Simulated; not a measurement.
C$_{2}$H$_{4}$NO, doublet, at a GFN2-xTB geometry.

Here is a job for the program.
Input:
```yaml
crystal:
  periodic: [false, false, false]
  atoms:
    - {symbol: O, position_ang: [0.26454729, 1.29773969, 0.28038356]}
    - {symbol: C, position_ang: [-0.00493724, 0.12821280, 0.02873673]}
    - {symbol: N, position_ang: [0.98714613, -0.78717018, -0.20832170]}
    - {symbol: C, position_ang: [-1.33891368, -0.38189073, -0.04047884]}
    - {symbol: H, position_ang: [0.79601498, -1.74930651, -0.41636310]}
    - {symbol: H, position_ang: [-1.54281494, -1.41283947, -0.26342944]}
    - {symbol: H, position_ang: [-2.15856718, 0.28838609, 0.13621077]}
    - {symbol: H, position_ang: [1.94207144, -0.47589881, -0.17078220]}
basis:
  gaussian:
    orbitals: 6-31+G_.json
magnetization: {spin_polarized: true, initial_magnetization: 1}
correlation: {method: mp2}
```
The basis file holds 6-31+G* in the JSON format of the Basis Set Exchange, with Cartesian d functions. The 1s cores of C, N and O are not correlated.

Task: What number of basis functions does MP2/6-31+G* run with an electronic-structure code give?

Result: 84

Task: Predict the MP2 correlation energy from MP2/6-31+G*.

Result: -0.5726 Eh
